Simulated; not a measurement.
Polarisability of the uranium ion U6+, [Rn], at imaginary frequency. Calculated with a radial shooting solver on a logarithmic mesh with Libxc functionals: scalar-relativistic Kohn-Sham, LDA (Slater exchange, Perdew-Wang correlation), spin-polarised, spherical densities, finite nucleus; Fermi nuclear charge, rms radius 5.8571 fm. Response by self-consistent Sternheimer equations with the Hartree and adiabatic LDA kernel, the relativistic mass of each level held fixed and spin-orbit coupling left out.

w (hartree)  alpha1(iw) (bohr^3)  alpha2(iw) (bohr^5)
0.00266                    4.970                15.86
0.0143                     4.969                15.86
0.0360                     4.966                15.83
0.0697                     4.958                15.77
0.118                      4.936                15.59
0.186                      4.887                15.23
0.280                      4.787                14.56
0.413                      4.592                13.47
0.605                      4.234                11.94
0.892                      3.635                10.06
1.35                       2.781                7.873
2.12                       1.818                5.373
3.59                      0.9835                2.885
6.94                      0.3989                1.078
17.5                     0.09634               0.2154

Static values: alpha1 = 4.970 bohr^3 (0.7364 angstrom^3; uncoupled 8.390), alpha2 = 15.86 bohr^5, alpha3 = 68.91 bohr^7.

Run time: the run behind this took 3.4 s of wall time on one thread (processor not recorded).
